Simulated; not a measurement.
Reaction: SF2 (SMILES FSF) → F (doublet) + SF (SMILES F[S], doublet) (the F-S bond breaks)
Each species at its own B3LYP-D3(BJ)/def2-TZVP minimum.

Wanted: bond dissociation energy (0 K, harmonic B3LYP-D3(BJ) zero-point energies), in kcal/mol. Radicals and triplets start from unrestricted determinants; spin-orbit coupling is neglected. CBS(X,Y): correlation extrapolated as X^-3, Hartree-Fock from the larger set (Q,5: extrapolated as (X+1)exp(-9√X)). A bracket is a step between two methods taken in the basis named. Functionals run without relativity, which enters their misses. Double hybrids freeze cores in their MP2 part. 'core' is core correlation in cc-pwCVTZ (1s frozen past Ne), 'X2C' scalar relativity in cc-pVTZ-DK, both at CCSD(T).

CCSD(T)/CBS(cc-pV(Q+d)Z,cc-pV(5+d)Z) + [CCSDT(Q) - CCSD(T)]/cc-pV(T+d)Z + core + X2C gives 90.4 kcal/mol.

### Question
What does PBE/def2-TZVPD give here, and how do the other levels compare?

### Answer
PBE gives 95.2 kcal/mol, 4.8 kcal/mol above it. Differences of the others: r2SCAN/def2-TZVPD -1.7; B3LYP/def2-TZVPD -4.4; PBE0/def2-TZVPD -3.5; wB97M-V/def2-TZVPD 0.2; B2PLYP/def2-TZVPD -3.7; CCSD(T)/CBS(cc-pV(Q+d)Z,cc-pV(5+d)Z) + core + X2C -0.1 kcal/mol. Nearer than PBE: r2SCAN/def2-TZVPD, B3LYP/def2-TZVPD, PBE0/def2-TZVPD, wB97M-V/def2-TZVPD, B2PLYP/def2-TZVPD, CCSD(T)/CBS(cc-pV(Q+d)Z,cc-pV(5+d)Z) + core + X2C.
